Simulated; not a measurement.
Reactions of CH$_{6}$ClNSSi, SMILES `CS[SiH](N)Cl`.

Computed with an electronic-structure code on PBE0-D4/def2-TZVP structures; ΔE is electronic, products minus reactants. CBS: MP2 limit from def2 TZ/QZ plus the TZ coupled-cluster correction, frozen cores. This one scheme is used for every species. Functionals use def2-TZVPP. Each species was taken in one conformer, which may not be the lowest.

```
                                                         reaction  CCSD/CBS(def2) (kJ/mol)  ωB97X-V (kJ/mol)  ωB97M-V (kJ/mol)  MP2/CBS(def2) (kJ/mol)
    `CS[SiH](N)Cl` + `N[SiH](N)S` → `CN[SiH](N)S` + `N[SiH](S)Cl`                       26                24                26                      32
`CS[SiH](N)Cl` + `N[SiH](F)S` → `N[Si@H](F)S[Si@@H](N)Cl` + CH₃SH                       -1                -1                -2                      -1
                                 `CS[SiH](N)Cl` → `NC(S)[SiH2]Cl`                      210               205               208                     218
            `CS[SiH](N)Cl` + `O=COCO` → `COCOC=O` + `N[SiH](S)Cl`                       40                38                41                      49
                                 `CS[SiH](N)Cl` → HCl + `CS[Si]N`                      228               237               222                     244
           `CS[SiH](N)Cl` + silanol → `N[SiH](Cl)O[SiH3]` + CH₃SH                      -69               -65               -64                     -59
`CS[SiH](N)Cl` + `N[SiH](N)F` → `N[Si@H](F)N[Si@@H](N)Cl` + CH₃SH                      -12               -10               -10                      -4
                   `CS[SiH](N)Cl` + CH₃OH → `CO[SiH](Cl)SC` + NH₃                      -43               -42               -42                     -43
`CS[SiH](N)Cl` + `N[SiH](O)O` → `N[Si@H](Cl)O[Si@@H](N)O` + CH₃SH                      -70               -66               -66                     -60
                      `CS[SiH](N)Cl` + H–F → `CS[SiH](F)Cl` + NH₃                      -78               -81               -80                     -73
```

Question: Give the CCSD(T)/CBS values in the same order. (Estimate.)

Answer: The calculation gave: 27, -1, 209, 43, 226, -64, -9, -43, -65, -77 kJ/mol.

Largest T1 diagnostic: 0.015, for `O=COCO`.

Wall times of runs on species here (2 to 14 atoms): PBE0-D4/def2-TZVPP single point (23 runs), 0.15 to 12 s each on 2 to 4 threads, plus one NVIDIA H100 GPU for 5 of the runs; wB97X-V/def2-TZVPP single point (23 runs), 0.4 to 13 s each on 2 to 4 threads, plus one NVIDIA H100 GPU for 5 of the runs; PBE0-D4/def2-TZVP relaxation (23 runs), 0.65 s to 2.6 min each on 2 to 4 threads, plus one NVIDIA H100 GPU for 5 of the runs; PBE0-D4/def2-TZVP vibrational analysis (18 runs), 1.2 s to 4.2 min each on 2 to 4 threads, plus one NVIDIA H100 GPU for one of the runs. They ran on various AMD EPYC, Arm Neoverse and Intel Xeon processors (where recorded). Some hosts and some GPUs were shared, and the program was a development build.
